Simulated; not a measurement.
Isolated molecules relaxed with PBE0-D4/def2-TZVP; ΔE leaves out vibrations. CBS: MP2 limit from def2 TZ/QZ plus the TZ coupled-cluster correction, frozen cores. def2 core potentials past Kr. For Ge, Te outer-core shells are correlated without core-valence functions, which leaves a few kJ/mol of doubt a bond. Scalar relativity is left out up to krypton. One conformer a species, not always the lowest.

Consider the ligand exchange at a Ge–O bond: `[F][GeH2][O][GeH3]` + `[CH3][Zn][TeH]` → `[CH3][Zn][Te][GeH2][F]` + `[OH][GeH3]`.

```csv
species,MP2/def2-TZVPP energy (Eh)
`[F][GeH2][O][GeH3]`,-4329.11341
`[CH3][Zn][TeH]`,-2086.20291
`[CH3][Zn][Te][GeH2][F]`,-4262.20946
`[OH][GeH3]`,-2153.11824
```

Work out ΔE.

ΔE = (-4262.20946) + (-2153.11824) − (-4329.11341) − (-2086.20291) = -0.01138 Eh = -29.9 kJ/mol. CCSD(T)/CBS gives -33.1 kJ/mol.

Largest T1 diagnostic among the species: 0.013.

The D4 term adds −4.8 kJ/mol with B3LYP and −2.5 kJ/mol with PBE0; it sums over pairs of atoms, weighted by their polarisabilities, and B3LYP, whose exchange is more repulsive, gets the larger term. In def2-TZVPP, CCSD(T) changes the Hartree–Fock value by −12.2 kJ/mol (the triples alone add −2.7 kJ/mol) and MP2 changes it by −17.3 kJ/mol.

B3LYP here is the variant with VWN-RPA as its local correlation; programs differ in this.

Wall times of runs on species here (6 to 10 atoms): PBE0-D4/def2-TZVPP single point (4 runs), 0.4 to 3.4 s each on 2 to 4 threads, plus one NVIDIA H100 GPU for one of the runs; CCSD(T)/def2-TZVPP single point (2 runs), 2.5 s to 3.9 min each on 4 threads. They ran on various AMD EPYC, Arm Neoverse and Intel Xeon processors. The hosts and some GPUs were shared with other jobs. The program was a development build.
